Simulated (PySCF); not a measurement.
Simulated absorption spectrum

C₃H₆F₂O₂Si.
Bonds: C1–C2 (double), C2–O3, O3–Si4, C2–O5, O5–C6, C6–F7, C6–F8. Hydrogens: H9, H10 on C1; H11, H12, H13 on Si4; H14 on C6.

Computed, not measured: TDDFT CAM-B3LYP/def2-SVPD, vertical, gas phase, core orbitals frozen in the response in PySCF 2.14.0, density-fitted response routines. The structure is a single PBE0-D3(BJ)/def2-SVP conformer in the gas phase; no vibrational or solvent corrections. Torsions of this conformer, `[CH2:1]=[C:2]([O:3][SiH3:4])[O:5][CH:6]([F:7])[F:8]`: C1–C2–O3–Si4 -169°, C1–C2–O5–C6 24°, C2–O5–C6–F7 160°.

Each state is given a Gaussian of 0.4 eV full width at half maximum, with ε(max) = 2.175×10⁸ f / Δν̃ (Δν̃ the width in cm⁻¹). The cross-section is σ = 3.8235×10⁻²¹ ε cm², given in Mb (10⁻¹⁸ cm²). The width is an assumption, not a result. The curve ends short of the highest state used, and states not computed would add to its high-energy end.

E (eV), σ (Mb) and a bar:
```
     5.75       0.01 
     5.80       0.02 
     5.85       0.05 
     5.90       0.12 
     5.95       0.25 
     6.00       0.49 
     6.05       0.87 
     6.10       1.40 
     6.16       2.23 #
     6.21       3.00 #
     6.26       3.72 #
     6.31       4.29 #
     6.36       4.73 #
     6.41       5.23 #
     6.46       6.29 ##
     6.51       8.71 ##
     6.56      13.54 ####
     6.61      21.85 ######
     6.66      34.30 ##########
     6.71      50.64 ##############
     6.76      69.29 ###################
     6.81      87.39 ########################
     6.86     101.39 ############################
     6.91     108.17 ##############################
     6.96     106.17 #############################
     7.01      95.93 ###########################
     7.06      79.92 ######################
     7.11      61.55 #################
     7.16      44.02 ############
     7.21      29.50 ########
     7.26      18.83 #####
     7.31      11.75 ###
     7.36       7.45 ##
     7.41       4.98 #
     7.46       3.57 #
     7.51       2.73 #
     7.56       2.18 #
     7.61       1.82 #
     7.66       1.61 
     7.71       1.53 
     7.76       1.63 
     7.81       1.92 #
     7.86       2.44 #
     7.91       3.22 #
```

Question: Where are the band maxima, and which computed states make them?

Answer: 179 nm (6.92 eV), ε about 28000, made up of S2 (93%) (ε in L mol⁻¹ cm⁻¹; maxima over ε = 5, shares over 10%). At its high-energy end, 7.91 eV, the curve is still rising (ε about 840, from S6 and S7). The states used: S1 6.35 eV (f 0.016); S2 6.92 eV (f 0.392); S3 7.03 eV (f 0.035); S4 7.37 eV (f 0.010); S5 7.67 eV (f 0.0030); S6 8.01 eV (f 0.0058); S7 8.15 eV (f 0.013); S8 8.33 eV (f 0.023); S9 8.37 eV (f 0.017); S10 8.51 eV (f 0.012).

Question: On this curve, what absorbance would a 10⁻⁵ mol/L sample give at 193 nm over a 1 cm path?

Answer: 193 nm is 6.424 eV, where ε is about 1400 L mol⁻¹ cm⁻¹, so A = ε c l ≈ 0.014 (Beer–Lambert, with the gas-phase spectrum and the assumed width).

Question: Coming from long wavelengths, where does ε first pass 100 L mol⁻¹ cm⁻¹?

Answer: At about 207 nm (5.98 eV), 0.37 eV below S1.

Question: What would ε be at 6.92 eV, the highest of these maxima, with half the width (0.2 eV)?

Answer: About 54800 L mol⁻¹ cm⁻¹ against 28400, a factor of about 1.9; a lone state at its own centre would give exactly 2.

All these states lie below the vertical ionisation energy of 9.18 eV (ΔSCF).

The TDDFT CAM-B3LYP/def2-SVPD run behind this (14 atoms in its input) took 4.1 min on one thread of Intel Xeon at 2.5 GHz, with a peak memory of 1.1 GiB. The host was shared with other jobs.
